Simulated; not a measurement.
Species: Pu I. Configuration: [Rn] 5f(up 4, down 2) 7s2 (spins set by hand, not the high-spin state). Calculated with a radial shooting solver on a logarithmic mesh with Libxc functionals: scalar-relativistic Kohn-Sham, BLYP, spin-polarised, spherical densities, point nucleus.

Radial electron density D(r) = 4 pi r^2 rho(r):

```
   r/bohr * D(r) (the largest magnitude, 180, reaches the edge; | marks zero)
0.0007346 |    *
  0.00102 |       *
 0.001404 |           *
 0.001934 |                *
 0.002663 |                      *
 0.003697 |                             *
 0.005091 |                                    *
 0.007011 |                                        *
 0.009656 |                                        *
   0.0134 |                                     *
  0.01846 |                                    *
  0.02542 |                                           *
  0.03501 |                                                      *
   0.0486 |                                                      *
  0.06692 |                                             *
  0.09216 |                                                 *
   0.1269 |                                                     *
   0.1762 |                                    *
   0.2426 |                                    *
   0.3341 |                                   *
   0.4601 |                 *
   0.6388 |            *
   0.8797 |        *
    1.211 |    *
    1.668 |  *
    2.316 |*
    3.189 *
    4.392 *
    6.048 *
    8.396 *
    11.56 *
```

D(r) has 4 maxima, at r = 0.00816, 0.0411, 0.115, 0.282 bohr, and minima at 0.0166, 0.0725, 0.202 bohr, inside which lie 1.83, 10.82, 30.12 electrons.

Run time: the calculation behind this took 0.48 s of wall time on one thread (processor not recorded).
